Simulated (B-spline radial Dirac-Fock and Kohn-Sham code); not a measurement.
## EELS cross sections of the Mt P2 (6p1/2) edge

System: the Mt atom, configuration 1s2 2s2 2p6 3s2 3p6 3d10 4s2 4p6 4d10 4f14 5s2 5p6 5d10 5f14 6s2 6p6 6d7 7s2 (predicted ground configuration). Method: the first Born approximation with generalised oscillator strengths from a Dirac-Hartree-Slater potential (longitudinal and transverse terms; continuum final states only, so no white lines or fine structure). Computed with a B-spline atomic structure program. The edge is taken at 83.85 eV (orbital energy of the model).

Edge shape dσ/dE in barn per eV:

```
E − edge (eV)  60 kV, 50 mrad  120 kV, 20 mrad  200 kV, 20 mrad
            1            1820             1110              852
            3            1910             1160              895
            6            1910             1160              895
           10            1820             1100              850
           15            1660              995              771
           20            1480              875              681
           30            1120              644              507
           40             852              475              380
           50             674              360              294
           65             499              246              209
           80             372              170              150
          100             239              104             94.0
          125             145             61.4             56.4
          150            99.1             38.9             37.0
          200            52.6             17.3             17.7
          250            28.7             8.48             8.92
          300            15.8             4.50             4.77
```

For the first setting the maximum lies 6 eV above the edge. The intensity 300 eV above the edge is 0.83 % of the maximum.
